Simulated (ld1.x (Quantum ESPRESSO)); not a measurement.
**lutetium (Lu): TM semilocal pseudisation with PBEsol, scalar-relativistic reference atom.**

```json
{
  "Element": "Lu",
  "Generator": "ld1.x (Quantum ESPRESSO) 7.5",
  "Type": "norm-conserving Troullier–Martins (semilocal form)",
  "Functional": "PBEsol",
  "Relativity": "scalar-relativistic",
  "Frozen core": "[Kr] 4d10",
  "Valence charge": "25",
  "Reference configuration": "4f14 5s2 5p6 5d1 6s2 6p0",
  "Partial waves": "5p (bound): rc 2.00 bohr; 5d (bound): rc 2.75 bohr; 4f (bound): rc 0.60 bohr; 5s (bound): rc 1.55 bohr",
  "Local potential": "the s channel",
  "Core correction": "Bessel-smoothed model core inside 0.45 bohr"
}
```

Occupied shells without a wave of their own: 6s. They enter only through the test configuration that unscreens the potential, and ld1.x also counts them in the model core charge.

All-electron outer shells of the reference configuration (PBEsol, scalar-relativistic, ld1.x):

```json
{"shell": "4p", "level (eV)": "-357.81", "outermost node (bohr)": "0.25", "outermost maximum (bohr)": "0.47"}
{"shell": "4d", "level (eV)": "-191.76", "outermost node (bohr)": "0.23", "outermost maximum (bohr)": "0.48"}
{"shell": "5s", "level (eV)": "-61.09", "outermost node (bohr)": "0.57", "outermost maximum (bohr)": "1.04"}
{"shell": "5p", "level (eV)": "-31.68", "outermost node (bohr)": "0.61", "outermost maximum (bohr)": "1.19"}
{"shell": "4f", "level (eV)": "-9.65", "outermost node (bohr)": "–", "outermost maximum (bohr)": "0.47"}
{"shell": "6s", "level (eV)": "-4.67", "outermost node (bohr)": "1.41", "outermost maximum (bohr)": "3.04"}
{"shell": "5d", "level (eV)": "-1.77", "outermost node (bohr)": "0.68", "outermost maximum (bohr)": "1.84"}
{"shell": "6p", "level (eV)": "-1.32", "outermost node (bohr)": "1.73", "outermost maximum (bohr)": "4.26"}
```

What the tests gave:

* Largest excitation error: -2562 meV (all-electron minus pseudo) for 4f14 5s2 5p6 5d0 6s0 6p0, out of 7 test configurations

A Bessel basis up to 400 Ry misses an occupied level by 0.63 Ry, so cutoffs and ghosts were not judged. The potential misses its own reference levels by up to 0.3 eV. ld1.x takes every shell without a wave as core, so the model core holds the 6s electrons as well and exchange and correlation see them twice. This cancels in the reference configuration, but the file is broken for other ones, and its errors say nothing about a proper core correction.

Generation and tests took about 5 s on one core of a shared server CPU.
